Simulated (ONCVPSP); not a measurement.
**Pseudopotential generation for iron (Fe): ONCV, PBE, scalar-relativistic.**

The input file (ONCVPSP 4.0.1):

```
# ATOM AND REFERENCE CONFIGURATION
# atsym  z   nc   nv     iexc    psfile
  Fe 26.00    5    2        4      upf
#
#   n    l    f
    1    0    2.00
    2    0    2.00
    2    1    6.00
    3    0    2.00
    3    1    6.00
    3    2    6.00
    4    0    1.50
#
# PSEUDOPOTENTIAL AND OPTIMIZATION
# lmax
    2
#
#   l,   rc,      ep,       ncon, nbas, qcut
    0    2.05    0.00    4    8    3.40
    1    1.65    0.39    3    6    5.90
    2    0.85    0.00    4    7   12.10
#
# LOCAL POTENTIAL
# lloc, lpopt,  rc(5),   dvloc0
    4    5    0.65    4.00
#
# VANDERBILT-KLEINMAN-BYLANDER PROJECTORs
# l, nproj, debl
    0    2    1.60
    1    2    2.20
    2    1    1.60
#
# MODEL CORE CHARGE
# icmod, fcfact, rcfact
    3    2.75    1.15
#
# LOG DERIVATIVE ANALYSIS
# epsh1, epsh2, depsh
   -2.00    5.00    0.02
#
# OUTPUT GRID
# rlmax, drl
    6.00    0.01
#
# TEST CONFIGURATIONS
# ncnf
    4
# nvcnf
#   n    l    f
    2
    3    2    6.00
    4    0    2.00
#
    2
    3    2    6.00
    4    0    1.00
#
    2
    3    2    6.00
    4    0    0.00
#
    2
    3    2    4.00
    4    0    0.00
#
```

Command:

```bash
oncvpsp.x < Fe.dat > Fe.out
```

Resulting log (shortened: citation, most of the input echo, consistency checks and plot data are left out):

```
[... start of the log left out ...]
         0.00001     0.00027       16.23

Calculating optimized projector #   2

 for l=   0

    Fraction of norm inside rc  0.120181
    Optimizing pswf for qcut=   3.40 a_B^-1,  ecut=   5.77 Ha
    Residual kinetic energy error=  1.75D-03 Ha

    Energy error per electron        Cutoff
         Ha          eV             Ha
         0.01000     0.27211        4.28
         0.00100     0.02721       14.58
         0.00010     0.00272       51.50
         0.00001     0.00027       59.73

   Wellstate for l =  1  n =  5
     eigenvalue =   0.3900
     asymptotic potential =   0.8900
     half-point radius =  6.0752

   Wellstate for l =  1  n =  6
     eigenvalue =   2.5900
     asymptotic potential =   3.0900
     half-point radius =  3.7519

Calculating optimized projector #   1

 for l=   1

    Fraction of norm inside rc  0.055129
    Optimizing pswf for qcut=   5.89 a_B^-1,  ecut=  17.34 Ha
    Residual kinetic energy error=  3.90D-04 Ha
 ERROR pspot:  first pseudo wave function has node,          program will stop
 ERROR pspot: try changing psp parameters for this l
```

The run stopped because the optimised pseudo-wave of the first projector has a node, so the radial equation cannot be inverted for a potential.

The run took about 1.1 s on one core of a shared server CPU.
